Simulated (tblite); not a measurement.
Compound: C₅H₁₂Si.
Z-matrix (Å and degrees, GFN2-xTB geometry), rows numbered from 1:
```
C 
C   1  1.5178
C   2  1.5372  1  116.94
C   3  1.5410  2   89.41  1   132.70
Si  4  1.8973  3  114.69  2   104.43
C   2  1.5371  1  116.96  3   104.15
H   1  1.0885  2  110.52  3    67.82
H   1  1.0884  2  110.49  3  -172.15
H   1  1.0885  2  110.46  3   -52.17
H   2  1.0924  1  109.69  3  -127.94
H   3  1.0899  2  112.31  1    18.12
H   3  1.0894  2  116.10  1  -107.64
H   4  1.0924  3  113.38  2  -127.66
H   5  1.4646  4  109.39  3   -50.68
H   5  1.4645  4  108.99  3  -170.32
H   5  1.4646  4  109.07  3    69.07
H   6  1.0893  2  116.08  1   107.65
H   6  1.0898  2  112.26  1   -18.05
```

Level: GFN2-xTB in tblite, geometry and Hessian alike; calculated harmonic values, unscaled, isolated species. This tight-binding method is rough: wavenumbers can miss measured ones by several per cent, in bad cases by 10 to 20. Modes of hydrogen on silicon can be 10 to 20 % off. One conformer, not necessarily the lowest.

Harmonic wavenumbers (cm⁻¹): 59.9, 106.1, 187.0, 207.3, 248.0, 346.6, 425.1, 518.4, 550.0, 667.7, 699.9, 774.3, 789.3, 793.0, 853.9, 911.7, 948.9, 964.1, 1011.5, 1029.5, 1060.7, 1073.3, 1142.7, 1159.8, 1203.8, 1218.2, 1242.3, 1252.5, 1264.2, 1266.7, 1338.4, 1410.1, 1484.8, 1494.0, 1501.9, 1503.4, 2253.0, 2256.5, 2257.8, 2942.8, 2953.3, 2978.7, 2985.9, 2995.2, 2996.2, 3022.6, 3023.5, 3029.3.

A = 7251, B = 1511, C = 1430 MHz; mass 100.071 u (most abundant isotopes); point group Cs, symmetry number 1.

Problem. Zero-point energy?

Solution. ½Σν̃ = 33202 cm⁻¹ = 397.18 kJ/mol.

Problem. What is S at 298.15 K and 1 bar for an ideal gas of classical rigid rotors and harmonic oscillators?

Solution. Translation 166.30, rotation 114.72, vibration 82.15: S = 363.2 J/(mol K).

Problem. And Cp and H(298.15 K) − H(0)?

Solution. Cp = 132.87 J/(mol K), of which vibrations give 99.61 (their classical limit is 48 R = 399.1); H(298.15 K) − H(0) = 23.54 kJ/mol without the zero-point energy, 13.62 from vibrations.

Problem. What must be added to the electronic energy to get the Gibbs energy at 298.15 K and 1 bar?

Solution. ZPE + [H(298.15 K) − H(0)] − T·S = 397.18 + 23.54 − 108.28 = 312.44 kJ/mol.

Problem. Blend soft modes into free rotors: weight 1/[1 + (100 cm⁻¹/ν̃)⁴] for the oscillator and the rest for a rotor with moment μB/(μ + B), μ = h/(8π²ν), B = 10⁻⁴⁴ kg m². What vibrational entropy results?

Solution. 77.14 J/(mol K) in place of 82.15, which changes −T·S at 298.15 K by +1.49 kJ/mol.

Problem. How do the functions run with temperature in this model?

Solution. 
| T (K) | S (J/(mol K)) | Cp (J/(mol K)) | H − H(0) (kJ/mol) | G − H(0) (kJ/mol) | ln q(vib) |
| --- | --- | --- | --- | --- | --- |
| 50 | 228.5 | 46.1 | 1.90 | -9.52 | 0.25 |
| 100 | 265.7 | 62.7 | 4.63 | -21.94 | 0.95 |
| 373.15 | 396.3 | 163.5 | 34.66 | -113.23 | 5.80 |
| 500 | 450.8 | 209.5 | 58.41 | -166.98 | 8.30 |
| 750 | 549.1 | 275.0 | 119.57 | -292.24 | 13.38 |
| 1000 | 634.5 | 318.1 | 194.06 | -440.45 | 18.33 |

q(vib) and H(0) count from the zero-point level.

Hindered rotation and anharmonicity are outside this model. Other conformers, if any are populated, would add a mixing term that is left out.

The GFN2-xTB harmonic vibrations run behind this (18 atoms in its input) needed 0.54 s of wall time on one thread of Arm Neoverse V1. The host was shared, so the time is rough.
